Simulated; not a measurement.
Reactions of `C[SiH](O)[SiH](O)F`.

Computed with an electronic-structure code on PBE0-D4/def2-TZVP structures; ΔE is electronic, products minus reactants. CBS: MP2 limit from def2 TZ/QZ plus the TZ coupled-cluster correction, frozen cores. This one scheme is used for every species. Functionals use def2-TZVPP. def2 core potentials past Kr. For As, Ge, Te outer-core shells are correlated without core-valence functions, which leaves a few kJ/mol of doubt a bond. Scalar relativity is left out up to krypton. Each species was taken in one conformer, which may not be the lowest.

```tsv
reaction	MP2/CBS(def2) (kcal/mol)	PBE0-D4 (kcal/mol)	CCSD(T)/CBS(def2) (kcal/mol)
`C[Si@H](O)[Si@H](O)F` + `C[Te][SiH2]O` → `C[Te][SiH](O)F` + `C[SiH](O)[SiH2]O`	0.1	0.0	0.1
`C[Si@H](O)[Si@H](O)F` + `[OH][GeH2][O][SiH3]` → `C[SiH](O)[O][GeH2][OH]` + `O[SiH](F)[SiH3]`	-9.9	-10.6	-10.5
`C[Si@H](O)[Si@H](O)F` + fluoromethane → `C[SiH](O)CF` + `O[SiH2]F`	-2.0	1.6	-1.1
`C[Si@H](O)[Si@H](O)F` + H₂ → `C[SiH2]O` + `O[SiH2]F`	-8.8	-5.7	-8.5
`C[Si@H](O)[Si@H](O)F` + `N[AsH2]` → `C[SiH2][SiH](O)F` + `N[AsH]O`	18.5	17.8	18.4
`C[Si@H](O)[Si@H](O)F` + `O[SiH2]N[SiH](O)F` → `C[Si@H](O)N[Si@@H](O)F` + `O[SiH2][SiH](O)F`	-1.8	-1.9	-2.0
`C[Si@H](O)[Si@H](O)F` + `C=C(F)BCl` → `O[Si@H](Cl)[Si@@H](O)F` + `C=C(F)BC`	-3.9	-3.2	-3.7
`C[Si@H](O)[Si@H](O)F` + CH₃OH → `CO[SiH](O)F` + `C[SiH2]O`	-34.9	-29.0	-33.4
`C[Si@H](O)[Si@H](O)F` + H₂Te → `O[SiH](F)[TeH]` + `C[SiH2]O`	-21.3	-16.1	-18.2
`C[Si@H](O)[Si@H](O)F` + NH₃ → `C[SiH](N)O` + `O[SiH2]F`	-21.9	-16.5	-20.2
```

Largest T1 diagnostic: 0.013, for `C=C(F)BCl`.

Wall-clock times of runs on species here (2 to 15 atoms): PBE0-D4/def2-TZVPP single point (27 runs), 0.05 to 14 s each on 2 to 4 threads, plus one NVIDIA H100 GPU for 3 of the runs; PBE0-D4/def2-TZVP vibrational analysis (20 runs), 0.15 s to 5 min each on 2 to 4 threads, plus one NVIDIA H100 GPU for one of the runs. They ran on various AMD EPYC, Arm Neoverse and Intel Xeon processors (where recorded). Some hosts and some GPUs were shared, so the times are rough. The program was a development build.
